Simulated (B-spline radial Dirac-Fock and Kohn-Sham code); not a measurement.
**Electron momentum distribution of Po⁶¹⁺: Compton profiles**

System: the Po⁶¹⁺ ion, [Ar] 3d5.

Calculated with an atomic code on a B-spline grid, using the impulse approximation on Dirac-Fock orbitals of the configuration average with a finite nucleus. pz is in atomic units of momentum; subshell profiles are per electron, for a selection of subshells; open shells are spread over both j values by their weights.

| pz | J total | J 3p1/2 | J 3d3/2 | J 3d5/2 |
| --- | --- | --- | --- | --- |
| 0 | 0.6589 | 0.0367 | 0.0255 | 0.0261 |
| 0.8 | 0.6572 | 0.0367 | 0.0255 | 0.0261 |
| 1 | 0.6563 | 0.0367 | 0.0255 | 0.0261 |
| 1.2 | 0.6551 | 0.0367 | 0.0255 | 0.0261 |
| 1.4 | 0.6538 | 0.0367 | 0.0255 | 0.0261 |
| 1.6 | 0.6522 | 0.0367 | 0.0255 | 0.0261 |
| 1.8 | 0.6504 | 0.0367 | 0.0255 | 0.0261 |
| 2 | 0.6484 | 0.0367 | 0.0255 | 0.0261 |
| 2.5 | 0.6425 | 0.0366 | 0.0255 | 0.0261 |
| 3 | 0.6353 | 0.0365 | 0.0255 | 0.0261 |
| 4 | 0.6171 | 0.0360 | 0.0255 | 0.0261 |
| 5 | 0.5940 | 0.0352 | 0.0254 | 0.0261 |
| 7 | 0.5360 | 0.0320 | 0.0251 | 0.0257 |
| 10 | 0.4326 | 0.0239 | 0.0236 | 0.0240 |
| 15 | 0.2778 | 0.00981 | 0.0175 | 0.0175 |
| 20 | 0.1798 | 0.00311 | 0.0104 | 0.0100 |
| 30 | 0.08546 | 0.00153 | 0.00257 | 0.00233 |
| 40 | 0.04431 | 0.00124 | 0.000591 | 0.000501 |
| 60 | 0.01519 | 0.000394 | 4.35e-05 | 3.23e-05 |
| 100 | 0.003417 | 4.08e-05 | < 1e-6 | < 1e-6 |

J(0) = 0.6589. The 3p3/2 subshell gives the largest part, 24 %.

Mean momentum ⟨p⟩ by subshell (a.u.): 1s1/2 94.4, 2s1/2 33.9, 2p1/2 44.2, 2p3/2 37.4, 3s1/2 18.0, 3p1/2 21.3, 3p3/2 19.3, 3d3/2 23.1, 3d5/2 22.4.
